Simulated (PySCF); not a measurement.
TDDFT excited states: C4H5FO2

Species: C4H5FO2.
Geometry (GFN2-xTB, Å), atoms numbered from 1 in this order:
```xyz
12
C4H5FO2 angstrom
O     -1.2563    1.9853    0.2050
C     -0.5925    1.0039    0.0647
C     -1.0376   -0.4368   -0.0129
C      0.2788   -1.2114   -0.0965
O      1.2459   -0.2801   -0.5883
C      0.9447    0.9543   -0.0920
F      1.4850    1.1193    1.1800
H     -1.6477   -0.7001    0.8492
H     -1.6434   -0.5633   -0.9118
H      0.2594   -2.0429   -0.7996
H      0.5891   -1.5723    0.8908
H      1.3758    1.7436   -0.7147
```

Level of theory: TDDFT PBE0/def2-SVPD, vertical, gas phase, core orbitals frozen in the response (PySCF 2.14.0, density-fitted response routines).

```tsv
state	E (eV)	λ (nm)	ν̃ (cm⁻¹)	f	main configurations (H = HOMO, L = LUMO)
S1	4.05	306.3	32650	0.0003	H→L (98%)
S2	6.30	196.9	50780	0.021	H-1→L (99%)
S3	7.21	172.0	58130	0.014	H→L+1 (96%)
S4	7.60	163.2	61280	0.0014	H-3→L (83%)
S5	7.70	161.0	62120	0.0014	H-2→L (85%)
S6	8.00	155.0	64530	0.010	H→L+2 (92%)
S7	8.13	152.4	65610	0.0051	H→L+3 (79%), H→L+4 (15%)
S8	8.24	150.4	66500	0.012	H→L+4 (77%), H→L+3 (11%), H-4→L (8%)
```

Triplets (Tamm–Dancoff): T1 3.45 eV, H→L (97%); T2 5.70 eV, H-1→L (47%), H-4→L (32%); T3 6.19 eV, H-1→L (52%), H-4→L (29%), H-2→L (10%).

The lowest singlet comes at 306 nm (391 kJ/mol) in the ultraviolet; it is dark (f under 0.0005); its leading configuration is HOMO→LUMO (98%). The most intense listed level is S2 at 6.30 eV (197 nm, f = 0.021), 2.25 eV above S1. Löwdin shares by element: HOMO oxygen 50% or more, carbon 33% or more (atoms not listed hold the other 17%); LUMO carbon 52% or more, oxygen 31% or more (atoms not listed hold the other 17%). Of the 8 states listed, 4 reach f = 0.01 and 1 stays under 0.0005. The listed states span 4.20 eV, and the widest gap between neighbours is 2.25 eV (S1 to S2). The oscillator strengths of these states sum to 0.065; summed over the whole spectrum of an exact calculation they would give the number of electrons, 54 (Thomas–Reiche–Kuhn). The window holds the lowest 8 singlets.

One conformer stands for the species.

The TDDFT PBE0/def2-SVPD run behind this (12 atoms in its input) took 23 s (wall time) on one thread (processor not recorded).
